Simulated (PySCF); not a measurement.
Cartesian coordinates in Å; atom numbers follow the order of the lines, from 1:
```xyz
35

Ti   -0.3185    0.6443   -0.2243
C    -0.4240   -0.1409    1.6430
C    -1.6906   -0.1005    2.5072
C    -1.2980   -0.3344    3.9717
C    -2.3770    1.2634    2.3807
C    -2.6526   -1.2032    2.0612
H    -0.0279   -1.1696    1.5371
H     0.3863    0.4797    2.0853
H    -0.7858   -1.3016    4.0953
H    -2.1888   -0.3374    4.6208
H    -0.6204    0.4558    4.3318
H    -1.6938    2.0849    2.6461
H    -2.7318    1.4399    1.3518
H    -3.2535    1.3202    3.0455
H    -2.9446   -1.0759    1.0082
H    -2.1903   -2.1977    2.1678
H    -3.5674   -1.1906    2.6742
C     1.4252   -0.1075   -0.9411
C     1.7971   -0.0682   -2.4285
C     3.3142   -0.2482   -2.5661
C     1.0869   -1.2044   -3.1669
C     1.3924    1.2775   -3.0393
H     2.0986    0.5411   -0.3388
H     1.4934   -1.1302   -0.5227
H     3.8578    0.5682   -2.0646
H     3.6127   -0.2511   -3.6272
H     3.6432   -1.1996   -2.1192
H     1.3843   -2.1849   -2.7616
H    -0.0059   -1.1168   -3.0784
H     1.3450   -1.1917   -4.2375
H     0.2982    1.4128   -3.0222
H     1.8453    2.1202   -2.4944
H     1.7140    1.3397   -4.0910
Cl   -0.0446    2.8176    0.0041
Cl   -2.0242   -0.0079   -1.4587
```

In vacuum, fast rotation and ring inversion assumed for equivalent nuclei, no relativistic terms, one computed conformer. PBE0-D3(BJ)/def2-SVP geometry; NMR shieldings at B3LYP/pcSseg-1 (pcSseg-2 on Ti)/GIAO; PySCF 2.14.0 with density-fitted response routines.

Referencing at the same level of theory: 13C, 1H vs TMS; 49Ti against TiCl4; 35Cl against HCl.

| atoms | nucleus | count | δ (ppm) |
| --- | --- | --- | --- |
| C3/C19 | 13C | 2 | ? |
| C2/C18 | 13C | 2 | 133.7 |
| C4/C5/C6/C20/C21/C22 | 13C | 6 | 34.1 |
| Cl34/Cl35 | 35Cl | 2 | ? |
| Ti1 | 49Ti | 1 | 945 |
| H9/H10/H11/H12/H13/H14/H15/H16/H17/H25/H26/H27/H28/H29/H30/H31/H32/H33 | 1H | 18 | 1.01 |
| H7/H8/H23/H24 | 1H | 4 | 3.28 |

**Question.** Complete the table.

**Answer.** 
- C3/C19: 41.5 ppm, carbon bonded to 4 C
- Cl34/Cl35: 696 ppm, chlorine bonded to Ti

Shifts are as computed, not scaled to solution data. Of 1309 compounds with measured shifts, 239 miss one by over three times the rms of a fit or turn the order of signals round; such compounds aren't used in these exercises. The averaged H atoms aren't alike in the static structure (σ from 29 to 31 ppm); the average presumes fast exchange among these sites.

The B3LYP/pcSseg-1 Ti:pcSseg-2 NMR shielding run behind this (35 atoms in its input) took 2.6 min (wall time) on 2 threads of Intel Xeon Platinum 8375C, with a peak memory of 3.5 GiB. The host was shared, so the time is rough.
